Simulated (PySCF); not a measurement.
C4H4BN, SMILES C#CB1C=NC1. Geometry optimised at PBE-D3(BJ)/def2-SVP. This is a generated structure with no PubChem entry under its InChIKey; it may be hypothetical.

The numbers are results of PBE-D3(BJ)/def2-SVP (PySCF 2.14.0), not measurements.

Harmonic wavenumbers (cm⁻¹): 133, 154, 280, 446, 481, 595, 644, 722, 734, 774, 883, 903, 993, 1052, 1112, 1163, 1304, 1392, 1496, 2099, 3022, 3097, 3101, 3393. Rotational constants (GHz): 10.99, 2.367, 2.066; symmetry number 1.

Task: Work out the zero-point energy and the ideal-gas rigid-rotor harmonic-oscillator thermochemistry at 298.15 K and 1 atm.

Result: ZPE = ½ Σ hcν = ½ × 29974 cm⁻¹ = 179.28 kJ/mol. H − E(el) = 197.33 kJ/mol. Entropy in J/(mol K): translation 162.90, rotation 109.60, vibration 45.21, total 317.72. G − E(el) = 102.60 kJ/mol. Cp = 95.97 J/(mol K). Modes under 150 cm⁻¹ make the vibrational entropy uncertain.
